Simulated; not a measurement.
A set of 12 reactions (substitution), with CCSD(T)/CBS values in kJ/mol:

| reaction | ΔE |
| --- | --- |
| `F/C=C(\F)Br` + HBr → `F/C(Br)=C/Br` + H–F | -41.9 |
| `CSC(=O)CCl` + NH₃ → `NC(=O)CCl` + CH₃SH | -21.5 |
| `CC(C)CCC(C)C` + H₂S → `CC(C)CCS` + `CCC` | 14.6 |
| `C[CH](Cl)[SnH3]` + HI → `CC(Cl)I` + `[SnH4]` | 24.0 |
| `[CH3][GeH2][CH](F)F` + `N[BH][GeH3]` → `CN[BH][GeH3]` + `F[CH](F)[GeH3]` | 65.3 |
| `C=[CH][AlH][CH3]` + `BN[SiH2]O` → `BN[SiH2]OC` + `C=[CH][AlH2]` | 104.2 |
| `[CH3][SnH2][CH2][AlH2]` + `BO` → `BO[CH2][AlH2]` + `[CH3][SnH3]` | 121.0 |
| `C[Si]1(F)CN1` + `CNN` → `CN(C)N` + `F[SiH]1CN1` | 64.2 |
| `CC(C)N(C)[SiH2]Cl` + `[OH][Ga]([Br])[O][SiH3]` → `CC(C)[O][Ga]([Br])[O][SiH3]` + `CN[SiH2]Cl` | 13.4 |
| `BOC(C)[SiH3]` + `CO[SiH](N)F` → `CN[SiH](F)OC` + `BOC[SiH3]` | 50.9 |
| `CC1CB1F` + `[NH2][Al]([F])[Br]` → `C[NH][Al]([F])[Br]` + `FB1CC1` | 43.6 |
| `FCOCF` + `[OH][SnH3]` → `FC[O][SnH3]` + `OCF` | -5.2 |

Calculated with an electronic-structure code (gas phase, PBE0-D4/def2-TZVP geometries, no zero-point term in ΔE). CBS: MP2 limit from def2 TZ/QZ plus the TZ coupled-cluster correction, frozen cores. This one scheme is used for every species. Double bonds are as drawn, so ΔE can hold a change between cis and trans. DFT in def2-TZVPP. B3LYP here is the variant with VWN-RPA as its local correlation; programs differ in this. Elements past krypton have def2 core potentials. For Br, Ga, Ge, I, Sn outer-core shells are correlated without core-valence functions, which leaves a few kJ/mol of doubt a bond. Scalar relativity is left out up to krypton. Each species was taken in one conformer, which may not be the lowest.

(1) Give the mean, mean absolute and largest difference (level minus CCSD(T)/CBS, kJ/mol) for: PBE-D4, B3LYP-D4, ωB97X-V, ωB97M-V, B2PLYP, PBE, PBE0, HF/def2-TZVPP, MP2/def2-TZVPP, SCS-MP2/def2-TZVPP, MP2/def2-QZVPP, HF/CBS(def2), MP2/CBS(def2), CCSD/CBS(def2). (Best estimate.)

The largest T1 diagnostic in the set is 0.014, for `CSC(=O)CCl` (customary mark 0.02).

CCSD(T)/CBS is a level of theory with its own doubt, and the functionals carry their triple-zeta basis error, so these figures describe this set and don't rank the functionals.

Results:

(1) The calculation gave: 
```
             level  mean  mean absolute  largest
            PBE-D4  -3.6            5.5    -17.1
          B3LYP-D4  -4.7            7.1    -21.4
           ωB97X-V  -3.7            6.4    -19.5
           ωB97M-V  -1.6            4.3    -14.6
            B2PLYP  -3.5            5.5    -15.8
               PBE  -4.5            7.2    -20.2
              PBE0  -3.6            6.5    -15.8
     HF/def2-TZVPP  -7.4           13.0     32.4
    MP2/def2-TZVPP   0.9            3.5    -12.1
SCS-MP2/def2-TZVPP  -2.0            2.4     -5.5
    MP2/def2-QZVPP   1.4            4.4    -14.6
      HF/CBS(def2)  -7.4           13.1     33.0
     MP2/CBS(def2)   1.8            5.3    -16.8
    CCSD/CBS(def2)  -0.6            1.8     -6.4
```

Wall times of runs on species here (2 to 26 atoms): PBE-D4/def2-TZVPP single point (48 runs), 0.2 to 13 s each on 2 to 6 threads, plus one NVIDIA H100 GPU for 5 of the runs; wB97X-V/def2-TZVPP single point (48 runs), 0.4 to 16 s each on 2 to 6 threads, plus one NVIDIA H100 GPU for 5 of the runs; MP2/def2-QZVPP single point (38 runs), 3.7 to 42 s each on 2 to 6 threads, plus one NVIDIA H100 GPU for 6 of the runs; PBE0-D4/def2-TZVP vibrational analysis (32 runs), 1.2 s to 3.4 min each on 2 to 4 threads, plus one NVIDIA H100 GPU for one of the runs. They ran on various AMD EPYC, Arm Neoverse and Intel Xeon processors (where recorded). Some hosts and some GPUs were shared, so the times are rough. The program was a development build.
